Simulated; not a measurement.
An input meant for Al3P3H12⁺ (started as a model of: (H2Al-mu-PH2)3) (charge 1, doublet).

```yaml
crystal:
  periodic: [false, false, false]
  atoms:
    - {symbol: Al, position_ang: [2.249421, -0.225569, -1.182143]}
    - {symbol: Al, position_ang: [-1.990619, 0.669353, -1.468225]}
    - {symbol: Al, position_ang: [-0.197954, -0.096824, 2.355581]}
    - {symbol: P, position_ang: [0.368908, 1.297859, -1.507773]}
    - {symbol: P, position_ang: [-1.972568, -0.444866, 0.715774]}
    - {symbol: P, position_ang: [1.551358, -1.118992, 0.993623]}
    - {symbol: H, position_ang: [3.579630, 0.631135, -0.928761]}
    - {symbol: H, position_ang: [2.109239, -1.384590, -2.278808]}
    - {symbol: H, position_ang: [-2.880626, 1.991810, -1.302852]}
    - {symbol: H, position_ang: [-2.202352, -0.432250, -2.611463]}
    - {symbol: H, position_ang: [0.105904, 1.477646, 2.352221]}
    - {symbol: H, position_ang: [-0.465499, -0.961715, 3.674973]}
    - {symbol: H, position_ang: [0.542343, 2.405422, -0.618478]}
    - {symbol: H, position_ang: [0.598017, 1.986039, -2.741991]}
    - {symbol: H, position_ang: [-3.223826, -0.179696, 1.354913]}
    - {symbol: H, position_ang: [-2.134520, -1.854170, 0.531705]}
    - {symbol: H, position_ang: [2.718731, -1.251593, 1.808644]}
    - {symbol: H, position_ang: [1.244391, -2.508999, 0.853052]}
basis:
  gaussian: {orbitals: "6-31G*"}
total_charge: 1
magnetization: {spin_polarized: true, initial_magnetization: 1}
hamiltonian: {xc: {name: PBE1PBE}}
accuracy: high
scf: {omitted_lower_state_checks: [starts]}
output: {forces: true}
```

```sh
$ dft run in.yaml --threads 4 --pin off --events-out ev --progress --plain --max-ram 4787MiB
```

Shortened log:

```
Error: YAML parse error: error: line 26 column 19: hamiltonian.xc: no functional is named "PBE1PBE"; the names, which are not case-sensitive, are SVWN5, SPW92, PBE, PBE0, PBEsol, revPBE, revPBE0, RPBE, rPW86-PBE, HSE06, wPBEh, LC-wPBE, HISS, HF, BLYP, B3LYP, B3LYP5, BHLYP, CAM-B3LYP, r2SCAN, r2SCANh, r2SCAN0, r2SCAN50, B97, wB97, wB97X, wB97X-V, B97M-V, wB97M-V, B2PLYP, B2GP-PLYP, PBE0-DH, PBE-QIDH
24 | total_charge: 1
25 | magnetization: {spin_polarized: true, initial_magnetization: 1}
26 | hamiltonian: {xc: {name: PBE1PBE}}
27 | accuracy: high
28 | scf: {omitted_lower_state_checks: [starts]}
```

In this input the method's name isn't one that the program takes here. The program refused the input.

The run behind this (18 atoms in its input) lasted 0.05 s of wall time on 4 threads of Arm Neoverse V2. The host was shared with other jobs. The program was a development build.
